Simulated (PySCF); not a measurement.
Isomers of C4H5BCl2, one conformer each; single-point electronic energies without zero-point terms and without any empirical dispersion term.

Computed with PySCF at PBE0/pcSseg-1, non-relativistic, each on one gas-phase PBE0-D3(BJ)/def2-SVP geometry that isn't relaxed in the solvent. The solvent is an IEF-PCM continuum (van der Waals radii × 1.2). The model holds no explicit solvent molecules, cavitation or dispersion.

```
                  isomer  relative energy, gas (kcal/mol)  dipole (D)
       `C=C/C=C/B(Cl)Cl`                              0.0        3.23
          `CCC#CB(Cl)Cl`                             10.7        3.43
`ClB(Cl)[C@]12C[C@H]1C2`                             16.3        2.27
```

**Question.** How do the relative energies look in tetrahydrofuran (ε = 7.426)?

**Answer.** 
```
                  isomer  relative energy, solvent (kcal/mol)  E(solvent) − E(gas) (kcal/mol)  dipole in solvent (D)
       `C=C/C=C/B(Cl)Cl`                                  0.0                            -2.5                   4.07
          `CCC#CB(Cl)Cl`                                 10.7                            -2.5                   4.20
`ClB(Cl)[C@]12C[C@H]1C2`                                 16.6                            -2.2                   2.84
```

The order is unchanged. Conformers: `[CH2:1]=[CH:2]/[CH:3]=[CH:4]/[B:5]([Cl:6])[Cl:7]` with C1–C2–C3–C4 180°; `[Cl:1][B:2]([Cl:3])[C@:4]12[CH2:5][C@H:6]1[CH2:7]2` with Cl1–B2–C4–C5 164°. The gains span 0.3 kcal/mol, the gas-phase energies 16.3 kcal/mol.

Time and hardware: 6 timed runs behind this (PBE0/pcSseg-1 NMR shielding; inputs of 12 atoms) took 14 to 32 s of wall time each (median 16 s), on one thread of various Arm Neoverse processors. The hosts were shared, so the times are rough.
